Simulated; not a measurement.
The numbers below are computed, except where a source is named.
Fr31+, configuration [Kr] 4d10 4f10 (the NIST ground configuration).

Level of theory: scalar-relativistic Kohn-Sham, PBE, spin-polarised, spherical densities, finite nucleus; open shells are filled with parallel spins first (spin-orbit coupling, left out, can overturn this in heavy ions); Fermi nuclear charge, rms radius 5.6951 fm (a radial shooting solver on a logarithmic mesh with Libxc functionals).

Energy parts (Ry):
part                        energy
total                  -47554.8984
kinetic                 54824.9295
electron-nucleus      -115254.0813
Hartree                 13651.6034
exchange-correlation     -777.3500

Orbitals (lengths in bohr, moments of r in powers of bohr; <r^-3> diverges for s and p1/2; r(max) is where P^2 peaks):
orbital  occ.  eigenvalue (Ry)    r(max)  <r^-3>
1s up       1        -7520.665  0.008955       -
1s down     1        -7520.666  0.008955       -
2s up       1        -1436.217   0.05253       -
2s down     1        -1436.204   0.05253       -
2p up       3        -1226.113   0.04425   37610
2p down     3        -1226.102   0.04425   37610
3s up       1        -408.8451    0.1482       -
3s down     1        -408.4876    0.1481       -
3p up       3        -349.5276    0.1495    8966
3p down     3        -349.1559    0.1495    8981
3d up       5        -293.6696    0.1219    1045
3d down     5        -293.3842    0.1219    1047
4s up       1        -150.2332    0.3279       -
4s down     1        -149.7031    0.3280       -
4p up       3        -130.1950    0.3463    2447
4p down     3        -129.6970    0.3464    2438
4d up       5        -108.7514    0.3471   265.3
4d down     5        -108.2590    0.3473   264.0
4f up       7        -86.05790    0.2985   61.05
4f down     3        -85.50133    0.2991   60.83

The highest occupied level is 4f down at -1163.3 eV. The density falls to 0.001 e/bohr^3 at r = 1.15 bohr.

The calculation behind this took 0.22 s on one thread (processor not recorded).
